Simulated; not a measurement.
A nudged elastic band was laid between two geometries of F4H3O2Ta (10 atoms, charge 0, multiplicity 1).

These are results of RKS B3LYP-D4/def2-SVP, not measurements.

```yaml
movable_images: 9
climbing_image: yes
spring: 5.0 eV/Å²
optimiser: quadratic models (default)
start_path: through a guess of the saddle point
force_threshold: 0.03 eV/Å
iteration_limit: 60
end_points: relaxed
```

First end point:

```xyz
10
Properties=species:S:1:pos:R:3
Ta 0.024 -0.139 0.184
F 1.819 -0.778 0.210
O -0.299 -0.847 1.902
H -0.323 -0.997 2.849
F 0.544 0.853 -1.367
F -1.271 1.232 0.459
F -0.901 -1.440 -0.789
O 1.210 1.561 1.202
H 0.821 2.434 1.030
H 2.137 1.588 0.918
```

Last end point:

```xyz
10
Properties=species:S:1:pos:R:3
Ta -0.170 0.314 0.220
F 2.086 -0.344 0.282
O -0.349 -0.355 1.988
H -0.277 -1.011 2.686
F 0.358 0.854 -1.518
F -1.853 1.115 0.138
F -0.334 -1.439 -0.460
O 1.073 1.725 0.886
H 1.031 2.029 1.804
H 2.197 0.579 0.571
```

(1) Which bonds break or form, and what moves?

(2) Give the energies along the band, and the barrier.

(3) What is the geometry of the highest image?

(4) What are the harmonic wavenumbers there?

Answers

(1) Bonds broken: O8–H10. Bonds formed: F2–H10.

(2) The forces met the threshold. The highest image is number 8 of 0 to 10, 23.5 kcal/mol above the first end and 0.6 kcal/mol above the last; the last end lies 22.8 kcal/mol above the first. A vibrational analysis at the climbing image gives one clearly imaginary mode, 377i cm⁻¹: a first-order saddle point. The orbitals stay closed-shell, which can raise the energy where a bond breaks towards radicals; this wasn't checked here.

| image | path coordinate (Å) | energy (kcal/mol) | O8–H10 (Å) | F2–H10 (Å) |
| --- | --- | --- | --- | --- |
| 0 | 0.00 | 0.0 | 0.97 | 2.49 |
| 1 | 0.34 | 0.6 | 0.97 | 2.50 |
| 2 | 0.67 | 1.6 | 0.97 | 2.48 |
| 3 | 1.01 | 2.0 | 0.97 | 2.35 |
| 4 | 1.35 | 2.6 | 0.97 | 2.22 |
| 5 | 1.68 | 4.0 | 0.98 | 1.99 |
| 6 | 2.02 | 7.7 | 0.99 | 1.71 |
| 7 | 2.36 | 16.5 | 1.07 | 1.39 |
| 8 | 2.69 | 23.5 | 1.34 | 1.07 |
| 9 | 2.87 | 23.0 | 1.52 | 1.00 |
| 10 | 3.06 | 22.8 | 1.64 | 0.97 |

(3) 
```xyz
10
Properties=species:S:1:pos:R:3
Ta -0.136 0.245 0.188
F 2.012 -0.334 0.258
O -0.339 -0.406 1.953
H -0.289 -0.919 2.764
F 0.339 0.903 -1.521
F -1.783 1.127 0.163
F -0.404 -1.458 -0.554
O 1.182 1.668 0.899
H 1.147 1.970 1.817
H 2.034 0.670 0.632
```

(4) 377i, 76, 119, 150, 187, 195, 219, 260, 281, 346, 377, 412, 465, 628, 663, 683, 695, 707, 749, 999, 1229, 1978, 3841, 3948 cm⁻¹.

The run took 8.1 min on 4 threads of Arm Neoverse V2 (shared host), peak memory 0.38 GiB.
